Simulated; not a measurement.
The numbers below are computed, except where a source is named.
All-electron atom: Ge in [Ar] 3d10 4s2 4p2 (the NIST ground configuration). Level of theory: scalar-relativistic Kohn-Sham, PBE, spin-polarised, spherical densities, finite nucleus; open shells are filled with parallel spins first; Fermi nuclear charge, rms radius 4.0742 fm (a radial shooting solver on a logarithmic mesh with Libxc functionals).

Unscreened Slater integrals over Kohn-Sham orbitals (cm^-1). They are taken over the spin-up orbitals.

F0(4p,4p): 70012
F2(4p,4p): 35566
F0(4p,4s): 79217
G1(4p,4s): 49478
F0(4p,3d): 93007
F2(4p,3d): 16213
G1(4p,3d): 5920.6
G3(4p,3d): 4993.6
F0(4p,3p): 93725
F2(4p,3p): 13730
G0(4p,3p): 3093.3
G2(4p,3p): 3500.2
F0(4s,4s): 93429
F0(4s,3d): 119960
G2(4s,3d): 11176
F0(4s,3p): 121400
G1(4s,3p): 6755.0
F0(3d,3d): 275890
F2(3d,3d): 128190
F4(3d,3d): 79866
F0(3d,3p): 289380
F2(3d,3p): 136920
G1(3d,3p): 167940
G3(3d,3p): 102560
F0(3p,3p): 306540
F2(3p,3p): 153150

Derived for the open shells (J is the average intra-shell exchange parameter used in DFT+U). 4p: J = F2/5 = 7113 cm^-1; in LS coupling 1D lies 6 F2/25 = 8536 cm^-1 above 3P.

Run time: the calculation behind this took 0.19 s of wall time on one thread of Intel Xeon Platinum 8488C. The host was shared with other jobs, which can slow a run.
